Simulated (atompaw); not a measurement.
## What one change does to a pseudopotential (actinium, PAW (atompaw))

- Element: actinium
- Generator: atompaw 4.2.0.5
- Type: PAW
- Functional: PBEsol
- Relativity: scalar-relativistic
- Frozen core: [Xe] 4f14 5d10
- Valence charge: 11
- Reference configuration: 6s2 6p6 6d1 7s2 7p0
- Partial waves: 6s (bound): rc 2.05 bohr; 7s (bound): rc 3.00 bohr; 6p (bound): rc 3.00 bohr; 7p (bound, empty): rc 3.00 bohr; 6d (bound): rc 3.00 bohr; 6d channel at 1.3 Ry: rc 3.00 bohr; 5f channel at -0.1 Ry: rc 3.00 bohr
- Local potential: ultrasoft scheme with l = 4 at 0 Ry, radius 2.00 bohr
- Core correction: smooth core density matched at 1.90 bohr
- Augmentation charge: sinc compensation charge, radius 2.60 bohr; PAW radius 3.00 bohr; waves and projectors: custom polynom2 7 10 vanderbiltortho

All-electron outer shells of the reference configuration (PBEsol, scalar-relativistic, ld1.x):

| shell | level (eV) | outermost node (bohr) | outermost maximum (bohr) |
| --- | --- | --- | --- |
| 5p | -175.06 | 0.43 | 0.75 |
| 5d | -80.10 | 0.45 | 0.86 |
| 6s | -40.65 | 0.83 | 1.45 |
| 6p | -20.14 | 0.95 | 1.75 |
| 7s | -3.97 | 1.90 | 3.76 |
| 6d | -2.27 | 1.17 | 2.65 |
| 7p | -1.16 | 2.40 | 5.20 |

Change: local potential bessel scheme, radius 2.00 bohr.

Cutoffs: the cutoffs (Ry, on a coarse ladder) from which the occupation-weighted sum of valence levels, in a spherical-Bessel basis at the reference potential, stays within 10 and 1 mRy of its value at 400 Ry; they do not see the model core or the augmentation charge, which bear on the density cutoff.

Problem. What does the change do?

Solution. The potential gets neither clearly harder nor softer (18 Ry and 40 Ry → 18 Ry and 40 Ry); the bound ghost in s disappears. A state that the projectors do not describe sees the local part alone, so a deeper or shallower local part can create or remove a ghost.

```csv
quantity,base,changed
"cutoff, loose",18 Ry,18 Ry
"cutoff, tight",40 Ry,40 Ry
bound ghosts,s,none
s: phases at 3.01 bohr within 0.05 rad from the reference energy up to (Ry; the scan ends near 5),-0.2,0.1
p: phases at 3.01 bohr within 0.05 rad from the reference energy up to (Ry; the scan ends near 5),0.9,1.5
d: phases at 3.01 bohr within 0.05 rad from the reference energy up to (Ry; the scan ends near 5),3.1,3.6
f: phases at 3.01 bohr within 0.05 rad from the reference energy up to (Ry; the scan ends near 5),-0.0,-0.0
lowest overlap eigenvalue by channel,"s 0.35, p 0.80, d 0.88, f 1.00","s 0.35, p 0.80, d 0.88, f 1.00"
```

 A true bound ghost makes a file unfit for plane-wave use even where its test errors are small: the radial tests pick states by their node count and pass the ghost by. The cutoffs see the waves, projectors and local potential, not the compensation charge or the core.

Two timed runs behind this took 33 s of wall time each, on one thread (processor not recorded).
